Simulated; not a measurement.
Consider the hydrogenolysis of the Sb–Ga bond: `CB[CH2][SbH][GaH][OH]` + H₂ → `CB[CH2][SbH2]` + `[OH][GaH2]`.

Calculated with an electronic-structure code (gas phase, PBE0-D4/def2-TZVP geometries, no zero-point term in ΔE). CCSD(T)/CBS adds triple-zeta CCSD(T) − MP2 to the extrapolated MP2 energy (def2 sets, frozen cores). This one scheme is used for every species. DFT in def2-TZVPP. B3LYP here is the variant with VWN-RPA as its local correlation; programs differ in this. Elements past krypton have def2 core potentials. For Ga, Sb outer-core shells are correlated without core-valence functions, which leaves a few kJ/mol of doubt a bond. Scalar relativity is left out up to krypton. Each species was taken in one conformer, which may not be the lowest. Close contacts that the SMILES don't draw, and that count in the energies: H···Ga 2.02 Å in `CB[CH2][SbH][GaH][OH]`.

```csv
level,ΔE (kJ/mol),difference from CCSD(T)/CBS
PBE-D4,90.1,2.1
r2SCAN-D4,83.8,-4.2
ωB97M-V,71.0,-17.0
B2PLYP,65.8,-22.2
PBE,77.1,-10.9
r2SCAN,80.6,-7.4
PBE0,73.4,-14.6
B3LYP,50.5,-37.5
MP2/def2-TZVPP,97.2,9.2
SCS-MP2/def2-TZVPP,77.2,-10.8
CCSD/def2-TZVPP,66.8,-21.2
CCSD(T)/def2-TZVPP,79.2,-8.8
MP2/def2-QZVPP,101.5,13.5
SCS-MP2/def2-QZVPP,80.4,-7.6
HF/CBS(def2),10.6,-77.4
MP2/CBS(def2),106.1,18.1
CCSD(T)/CBS,88.0,0
```

Largest T1 diagnostic among the species: 0.015.

From PBE to PBE0 (25 % exact exchange), in def2-TZVPP and without D4, ΔE moves by −3.7 kJ/mol. In def2-TZVPP, CCSD(T) changes the Hartree–Fock value by +66.0 kJ/mol (the triples alone add +12.4 kJ/mol) and MP2 changes it by +84.1 kJ/mol. The D4 term adds +21.2 kJ/mol with B3LYP and +11.7 kJ/mol with PBE0; it sums over pairs of atoms, weighted by their polarisabilities, and B3LYP, whose exchange is more repulsive, gets the larger term.

CCSD(T)/CBS has its own doubt, a few kJ/mol and more with outer-core shells, so smaller differences from it don't rank the levels.

Wall times of runs on species here (2 to 15 atoms): PBE-D4/def2-TZVPP single point (4 runs), 0.1 to 9.5 s each on 2 to 4 threads, plus one NVIDIA H100 GPU for one of the runs; CCSD(T)/def2-TZVPP single point (4 runs), 0.1 s to 2.6 min each on 2 to 4 threads, plus one NVIDIA H100 GPU for one of the runs. They ran on AMD EPYC 7R13 or Intel Xeon Platinum 8488C (where recorded). Some hosts and some GPUs were shared, so the times are rough. The program was a development build.
